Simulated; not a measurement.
Calculated with an electronic-structure code (gas phase, PBE0-D4/def2-TZVP geometries, no zero-point term in ΔE). CCSD(T)/CBS is the MP2 limit (def2-TZVPP, def2-QZVPP) plus CCSD(T) − MP2 in def2-TZVPP, frozen cores. One conformer a species, not always the lowest.

Consider the formal exchange of groups at a C–Al bond: `C=[CH][Al]([CH3])[CH3]` + `BN(C)[SiH3]` → `BN([SiH3])CC=C` + `[CH3][AlH][CH3]`.

| level | ΔE (kcal/mol) |
| --- | --- |
| MP2/def2-QZVPP | 8.2 |
| SCS-MP2/def2-QZVPP | 8.2 |

**Question.** What does CCSD(T)/CBS give? (Estimate.)

**Answer.** The calculation gave: +8.4 kcal/mol. The listed levels differ from it by -0.2, -0.2 kcal/mol.

Largest T1 diagnostic among the species: 0.012.

Leaving LDA and LC-ωPBE aside and taking each functional with its dispersion term where it has one, the values, not all of them listed here, spread over 2.9 kcal/mol, from B97M-V to B2PLYP. LDA lies −2.8 kcal/mol from PBE without D4. At CCSD(T), def2-SVP lies −2.8 kcal/mol from the extrapolated value and def2-TZVPP −0.1 kcal/mol.

CCSD(T)/CBS has its own doubt, a few kJ/mol and more with outer-core shells, so smaller differences from it don't rank the levels.

Wall times of runs on species here (10 to 16 atoms): LC-wPBE/def2-TZVPP single point (2 runs), 1.9 to 2.4 s each on 4 threads; CCSD(T)/def2-TZVPP single point (4 runs), 42 s to 11 min each on 2 to 4 threads. They ran on AMD EPYC 9R45 or Arm Neoverse V2 (where recorded). Some hosts were shared, so the times are rough. The program was a development build.
